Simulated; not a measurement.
`BN[SiH2]C` + `PS` → `C[SiH2]SP` + `BN` at 400 K and 1 bar (ligand exchange at the Si–N bond).

Isolated molecules relaxed with PBE0-D4/def2-TZVP; ΔE leaves out vibrations. CBS: MP2 limit from def2 TZ/QZ plus the TZ coupled-cluster correction, frozen cores. This one scheme is used for every species. One conformer a species, not always the lowest.

```csv
species,CCSD(T)/CBS energy (Eh),H − E (kJ/mol),S (J/(mol·K))
`BN[SiH2]C`,-411.50828,274.7,367.0
`PS`,-740.51379,89.7,283.7
`C[SiH2]SP`,-1070.09506,229.1,394.4
`BN`,-81.93499,142.5,243.5
```

H − E and S are ideal-gas, rigid-rotor, harmonic terms from PBE0-D4/def2-TZVP, for one conformer and one mirror image of each species. 1 Eh = 2625.50 kJ/mol, R = 8.31446 J/(mol·K).

Problem. By hand: ΔE, ΔH, ΔS and ΔG.

Solution. ΔE = (-1070.09506) + (-81.93499) − (-411.50828) − (-740.51379) = -0.00798 Eh = -21.0 kJ/mol. Δ(H − E) = 229.1 + 142.5 − 274.7 − 89.7 = 7.2, so ΔH = -13.8 kJ/mol. ΔS = 394.4 + 243.5 − 367.0 − 283.7 = -12.8 J/(mol·K). ΔG = -13.8 − 400 × (-12.8)/1000 = -8.7 kJ/mol.

Problem. By hand: the equilibrium constant, and the temperature at which ΔG would vanish if ΔH and ΔS stayed fixed.

Solution. log₁₀ K = −ΔG/(RT ln 10) = 1.1. ΔG = 0 at ΔH/ΔS = 1078 K, though so small a ΔS makes that figure unsure.

TΔS isn't small against ΔH here. A doubt of 5 kJ/mol in ΔE shifts log₁₀ K by 0.7 here. Other conformers and mirror images would add mixing entropy, several J/(mol·K) or more a flexible species. Modes under 60 cm⁻¹, often nearly free rotors, make the harmonic entropy too high. These are equilibria of isolated gas molecules and say nothing of rates. Largest T1 diagnostic: 0.012 (customary marks: 0.02 for closed shells, 0.045 for open ones).

Wall times of runs on species here (5 to 12 atoms): PBE0-D4/def2-TZVP relaxation (4 runs), 3.3 to 37 s each; PBE0-D4/def2-TZVP vibrational analysis (4 runs), 9 s to 3.8 min each. They ran on 2 to 4 threads of Arm Neoverse V1 or Arm Neoverse V2 (where recorded). Some hosts were shared, and the program was a development build.
